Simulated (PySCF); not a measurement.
# A series of square pyramidal complexes of Ti(III)

All values are computed with PySCF: state-averaged CASSCF of the d shell with SC-NEVPT2, spin-free X2C, triple-zeta basis on the metal and double-zeta on the ligands, mean-field spin-orbit coupling; model geometries with bond lengths from ionic radii.

```csv
complex,point group,M–L / Å,L–M–L / ° (cis),solvent
[TiF5]2-,C4v,1.91,88–100,water
[Ti(CN)5]2-,C4v,2.01,88–100,water
[TiCl5]2-,C4v,2.32,88–100,water
[TiBr5]2-,C4v,2.47,88–100,water
```

For [Ti(CN)5]2- the d shell alone is too small an active space: its values show what this model gives and aren't sound predictions.

Problem. Rank by the spin-orbit constant ζ, lowest first.
A. [TiF5]2-
B. [Ti(CN)5]2-
C. [TiBr5]2-
D. [TiCl5]2-

Solution. C (68 cm⁻¹), B (109 cm⁻¹), D (117 cm⁻¹), A (132 cm⁻¹).

Problem. What are the ground states and moments?

Solution. 
| complex | shell | ground state (NEVPT2) | total orbital splitting (CASSCF fit) / cm⁻¹ | μeff(300 K) / μB |
| --- | --- | --- | --- | --- |
| [TiF5]2- | d1 | 2E | 19843 | 1.83 |
| [Ti(CN)5]2- | d1 | 2B2 | 35191 | 1.82 |
| [TiCl5]2- | d1 | 2E | 15252 | 1.89 |
| [TiBr5]2- | d1 | 2E | 13708 | 1.84 |

In [TiCl5]2-, [TiBr5]2- the next state lies within 300 cm⁻¹ of the lowest, inside the method's error, so which of them is lowest is undecided.

The square pyramidal shape is imposed. Real complexes may take another, with another ground state.

Run times: 4 timed runs behind this (inputs of 6 to 11 atoms) needed 4.3 to 57 s of wall time each, on one thread of Arm Neoverse V1 or Intel Xeon Platinum 8488C. The hosts were shared with other jobs, which can slow a run.
